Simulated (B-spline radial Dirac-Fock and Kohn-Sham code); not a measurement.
**The Se-like isoelectronic sequence (34 electrons), Z = 87 to 98**

These are calculated numbers from an atomic code on a B-spline grid; the model is Dirac-Fock (average of configuration) total-energy differences with a finite nucleus, the Breit interaction including its frequency dependence, and self-energy and vacuum-polarisation corrections. Binding energies in eV, tabulated ground configurations ([Ar] 3d10 4s2 4p4 throughout). Electron correlation is not included.

```tsv
ion	3s	3p1/2	3d3/2	outermost level	NIST ionisation energy
Fr⁵³⁺	7458.0	7136.9	5950.8	3264.2 (4p)	3190 ± 5
Ra⁵⁴⁺	?	?	?	?	?
Ac⁵⁵⁺	7972.1	7637.8	6350.2	3494.3 (4p)	3409 ± 5
Th⁵⁶⁺	8237.4	7896.7	6555.0	3612.6 (4p)	3522 ± 5
Pa⁵⁷⁺	8508.9	8161.3	6763.1	3733.1 (4p)	3637 ± 6
U⁵⁸⁺	8786.0	8431.9	6974.7	3855.8 (4p)	3753 ± 6
Np⁵⁹⁺	9069.7	8708.5	7189.5	3980.7 (4p)	3872 ± 7
Pu⁶⁰⁺	9359.0	8991.2	7407.9	4107.9 (4p)	3993 ± 10
Am⁶¹⁺	9655.1	9280.3	7629.6	4237.3 (4p)	4115 ± 12
Cm⁶²⁺	9957.9	9575.9	7854.7	4369.1 (4p)	4239 ± 15
Bk⁶³⁺	10267.3	9878.2	8083.2	4503.1 (4p)	4365 ± 19
Cf⁶⁴⁺	10583.3	10187.2	8315.2	4639.5 (4p)	4494 ± 24
```

Problem. Fill in the row of Ra⁵⁴⁺.

Solution. 3s 7712.2, 3p1/2 7384.6, 3d3/2 6148.8, outermost 3378.2 (4p), NIST 3298 ± 5 eV.

NIST's values are for the lowest levels; a dash marks a value that is missing or belongs to another shell. Their kind here: theoretical. Where a p, d or f shell is open in either ion the computed value averages over both j values and all terms, while the table refers to the lowest levels; that difference holds spin-orbit splitting (largest in heavy or highly charged ions), term energies where several electrons share open shells, and correlation, and it can reach 10 % or more.
